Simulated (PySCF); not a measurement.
Here is a job for PySCF: closed-shell phosphorus nitride with its bond stretched well past the equilibrium length.
```python
from pyscf import gto, scf, dft

mol = gto.Mole()
mol.atom = '''
    N    -0.000000   -0.000000   -0.994361
    P     0.000000    0.000000    0.901554
'''
mol.basis = 'cc-pvdz'
mol.charge = 0
mol.spin = 0
mol.verbose = 4
mol.build()

mf = dft.RKS(mol)
mf.xc = 'pbe'
mf.kernel()
mf.analyze()
```

Q: What is the computed dipole moment (PBE/cc-pVDZ run with PySCF)?

A: 2.06 D

Q: Estimate the total energy that PBE/cc-pVDZ returns for this input.

A: -395.7667 Eh
